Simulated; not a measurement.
`OC(F)[O][GeH3]` + H₂ → GeH₄ + `OC(O)F`  (hydrogenolysis of a Ge–O bond)

Isolated molecules relaxed with PBE0-D4/def2-TZVP; ΔE leaves out vibrations. CCSD(T)/CBS adds triple-zeta CCSD(T) − MP2 to the extrapolated MP2 energy (def2 sets, frozen cores). This one scheme is used for every species. Functionals use def2-TZVPP. For Ge outer-core shells are correlated without core-valence functions, which leaves a few kJ/mol of doubt a bond. Scalar relativity is left out up to krypton. One conformer a species, not always the lowest.

`OC(F)[O][GeH3]`:

Z-matrix (Å, degrees):
```
C
F 1 1.392
O 1 1.338 2 110.9
O 1 1.382 2 107.4 3 120.3
H 1 1.097 2 105.5 3 -119.1
Ge 3 1.814 1 119.5 2 79.2
H 4 0.962 1 108.9 2 47.4
H 6 1.532 3 109.8 1 -42.7
H 6 1.532 3 108.8 1 80.7
H 6 1.531 3 101.4 1 -161.5
```

H₂:

Z-matrix (Å, degrees):
```
H
H 1 0.746
```

GeH₄:

```xyz
5

Ge    0.000    0.000    0.000
H     1.203    0.943   -0.133
H     0.463   -1.450   -0.193
H    -1.045    0.349   -1.068
H    -0.621    0.157    1.394
```

`OC(O)F`:

```xyz
7

O     0.341    0.142    1.138
C    -0.393   -0.038   -0.017
O     0.385   -0.196   -1.130
F    -1.152    1.085   -0.118
H     0.885   -0.641    1.266
H    -1.065   -0.901    0.027
H     0.998    0.549   -1.166
```

```
             level  ΔE (kcal/mol)  difference from CCSD(T)/CBS
            PBE-D4            2.0                         -1.1
           PBE0-D4            1.1                         -2.0
           ωB97X-V            3.1                          0.0
           ωB97M-V            2.8                         -0.3
            B2PLYP            2.6                         -0.5
               PBE            0.5                         -2.6
              PBE0           -0.3                         -3.4
     HF/def2-TZVPP            0.0                         -3.1
    MP2/def2-TZVPP            4.7                          1.6
SCS-MP2/def2-TZVPP            4.3                          1.2
   CCSD/def2-TZVPP            2.1                         -1.0
CCSD(T)/def2-TZVPP            3.1                          0.0
SCS-MP2/def2-QZVPP            4.3                          1.2
      HF/CBS(def2)            0.1                         -3.0
     MP2/CBS(def2)            4.8                          1.7
    CCSD/CBS(def2)            2.1                         -1.0
       CCSD(T)/CBS            3.1                            0
```

Largest T1 diagnostic among the species: 0.012.

The D4 term adds +2.4 kcal/mol with B3LYP and +1.3 kcal/mol with PBE0; it sums over pairs of atoms, weighted by their polarisabilities, and B3LYP, whose exchange is more repulsive, gets the larger term. In def2-TZVPP, CCSD(T) changes the Hartree–Fock value by +3.1 kcal/mol (the triples alone add +1.0 kcal/mol) and MP2 changes it by +4.7 kcal/mol. From PBE to PBE0 (25 % exact exchange), in def2-TZVPP and without D4, ΔE moves by −0.8 kcal/mol.

B3LYP here is the variant with VWN-RPA as its local correlation; programs differ in this.

CCSD(T)/CBS has its own doubt, a few kJ/mol and more with outer-core shells, so smaller differences from it don't rank the levels.

Wall times of runs on species here (2 to 10 atoms): PBE-D4/def2-TZVPP single point (4 runs), 0.1 to 2.5 s each on 2 to 4 threads; B97M-V/def2-TZVPP single point (3 runs), 0.15 to 7 s each on 2 threads; wB97M-V/def2-TZVPP single point (4 runs), 0.15 to 12 s each on 2 to 4 threads; PBE0-D4/def2-TZVP relaxation (4 runs), 0.15 to 36 s each on 2 to 4 threads; PBE0-D4/def2-TZVP vibrational analysis (3 runs), 0.15 to 60 s each on 2 threads; CCSD(T)/def2-TZVPP single point (4 runs), 0.1 s to 4.3 min each on 2 to 4 threads. The processor was Arm Neoverse V1 (where recorded). Some hosts were shared with other jobs. The program was a development build.
